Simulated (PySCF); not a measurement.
Molecule: 6-Chloro-2-Hydroxypyridine (SMILES Oc1cccc(Cl)n1).

Atom-mapped SMILES (the numbers label the heavy atoms): `[OH:1][c:2]1[cH:3][cH:4][cH:5][c:6]([Cl:7])[n:8]1`. Each H is labelled by its parent atom.

Spin–spin couplings on one PBE0-D3(BJ)/def2-SVP geometry, PySCF 2.14.0 with density-fitted response routines, gas phase, non-relativistic, equivalent pairs averaged (spin–dipole term only in couplings to heteroatoms); isotopes $^{13}$C, $^{1}$H; functional B3LYP.

Q: How do the couplings (Hz) change with the basis set? Times are CPU seconds on shared hosts with different chips, so compare them loosely. Far from the basis limit: pcJ-0, 6-31G*, def2-TZVP, cc-pVTZ.

A: 
```
basis set  functions  $^{1}J$(C5,H(C5))  $^{1}J$(C3,H(C3))  $^{1}J$(C4,H(C4))  $^{1}J$(C2,C3)  $^{1}J$(C5,C6)  $^{1}J$(C3,C4)  $^{1}J$(C4,C5)  core-s
    pcJ-0        120              167.2              163.4              154.1            60.9            54.5            51.7            48.9      29
   6-31G*        124              171.4              168.3              160.9            93.3            90.5            87.0            82.4      29
    pcJ-1        260              181.5              176.8              169.3            76.2            74.4            65.0            61.3      46
def2-TZVP        278              172.6              167.7              160.6            76.6            74.1            64.1            60.0      84
  cc-pVTZ        300              163.7              158.2              153.0            75.8            76.3            65.2            60.6      89
```

The Fermi-contact term samples the wavefunction at the nucleus, which is why sets with added tight s functions (names with J) are made for couplings.
